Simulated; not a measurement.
A set of 12 reactions (redistribution), with CCSD(T)/CBS values in kJ/mol:

```
                                                                                   reaction      ΔE
                          `[F][Sn][Cl]` + `CS[SiH](Cl)Cl` → `C[S][Sn][Cl]` + `F[SiH](Cl)Cl`   -73.8
                     `F[BH][GaH][F]` + `[SiH3]O[SiH2]S` → `[F][GaH][O][SiH3]` + `FB[SiH2]S`    41.1
        `F[SiH2]S[SiH2]Cl` + `[CH3][Y]([OH])[OH]` → `C[SiH2]S[SiH2]Cl` + `[OH][Y]([OH])[F]`  -117.5
                          `C[SiH](Cl)C#CO` + `[GeH3][Br]` → `C[SiH](Cl)Br` + `OC#[C][GeH3]`     6.0
        `F[SiH2]S[SiH2]Cl` + `C#C[Si](Cl)(Cl)Cl` → `C#C[SiH2]F` + `Cl[SiH2]S[Si](Cl)(Cl)Cl`     3.4
                                     `F[BH][GaH][F]` + `OBOCF` → `OBOBF` + `F[CH2][GaH][F]`  -178.7
                                                    `BB(N)O` + `CBCCO` → `BCCBC` + `NB(O)O`  -223.2
                                        `CB[SiH2]SC` + `BOC(C)C` → `BO[SiH2]SC` + `CBC(C)C`  -163.2
                      `NC[SiH](N)N` + `FC(F)(F)O[SiH3]` → `NC[SiH](N)F` + `NC(F)(F)O[SiH3]`  -112.2
                    `O[SiH2]N[SiH](O)F` + `FCOB[SiH3]` → `O[SiH](F)N[SiH2]F` + `OCOB[SiH3]`   -50.2
                           `C[CH2][Ge][O]C` + `O[SiH](O)F` → `C[O][Ge][OH]` + `CC[SiH](O)F`     7.0
`[F][Sb]([Cl])[Cl]` + `[SiH3][O][AlH][SiH3]` → `[SiH3][Sb]([Cl])[Cl]` + `[F][AlH][O][SiH3]`  -150.4
```

Computed with an electronic-structure code on PBE0-D4/def2-TZVP structures; ΔE is electronic, products minus reactants. CCSD(T)/CBS is the MP2 limit (def2-TZVPP, def2-QZVPP) plus CCSD(T) − MP2 in def2-TZVPP, frozen cores. This one scheme is used for every species. Functionals use def2-TZVPP. Elements past krypton have def2 core potentials. For Br, Ga, Ge, Sb, Sn, Y outer-core shells are correlated without core-valence functions, which leaves a few kJ/mol of doubt a bond. Scalar relativity is left out up to krypton. One conformer a species, not always the lowest.

(1) Give the mean, mean absolute and largest difference (level minus CCSD(T)/CBS, kJ/mol) for: PBE-D4, r2SCAN-D4, ωB97X-V, ωB97M-V, PBE, PBE0, MP2/def2-TZVPP, CCSD/def2-TZVPP, CCSD(T)/def2-TZVPP, MP2/def2-QZVPP, SCS-MP2/def2-QZVPP, HF/CBS(def2), MP2/CBS(def2), CCSD/CBS(def2). (Best estimate.)

The largest T1 diagnostic in the set is 0.016, for `[F][Sn][Cl]` (customary mark 0.02).

CCSD(T)/CBS is a level of theory with its own doubt, and the functionals carry their triple-zeta basis error, so these figures describe this set and don't rank the functionals.

Answers

(1) Computed: 
| level | mean | mean absolute | largest |
| --- | --- | --- | --- |
| PBE-D4 | 5.8 | 10.6 | 22.8 |
| r2SCAN-D4 | 1.9 | 5.0 | 12.0 |
| ωB97X-V | 3.6 | 6.5 | 12.1 |
| ωB97M-V | 1.4 | 3.2 | -7.4 |
| PBE | 6.8 | 11.3 | 25.4 |
| PBE0 | 4.3 | 7.0 | 14.1 |
| MP2/def2-TZVPP | -3.9 | 4.3 | -13.0 |
| CCSD/def2-TZVPP | 0.8 | 3.1 | 6.3 |
| CCSD(T)/def2-TZVPP | 0.8 | 3.0 | -5.7 |
| MP2/def2-QZVPP | -4.3 | 4.3 | -12.1 |
| SCS-MP2/def2-QZVPP | -1.9 | 2.3 | -8.4 |
| HF/CBS(def2) | 1.6 | 5.5 | 13.0 |
| MP2/CBS(def2) | -4.7 | 4.9 | -12.5 |
| CCSD/CBS(def2) | 0.0 | 1.2 | -2.5 |

Wall times of runs on species here (3 to 16 atoms): PBE-D4/def2-TZVPP single point (46 runs), 0.75 to 15 s each on 2 to 4 threads, plus one NVIDIA H100 GPU for 4 of the runs; r2SCAN-D4/def2-TZVPP single point (46 runs), 1.6 to 15 s each on 2 to 4 threads, plus one NVIDIA H100 GPU for 4 of the runs; B97M-V/def2-TZVPP single point (37 runs), 2.7 to 27 s each on 2 to 4 threads, plus one NVIDIA H100 GPU for 2 of the runs; CCSD(T)/def2-QZVPP single point (7 runs), 5.5 to 19 s each on one NVIDIA H100 GPU, with 2 threads; PBE0-D4/def2-TZVP relaxation (46 runs), 4.6 s to 2.2 min each on 2 to 4 threads, plus one NVIDIA H100 GPU for 7 of the runs; PBE0-D4/def2-TZVP vibrational analysis (35 runs), 21 s to 8.4 min each on 2 to 4 threads, plus one NVIDIA H100 GPU for 3 of the runs. They ran on various AMD EPYC, Arm Neoverse and Intel Xeon processors (where recorded). Some hosts and some GPUs were shared, so the times are rough. The program was a development build.
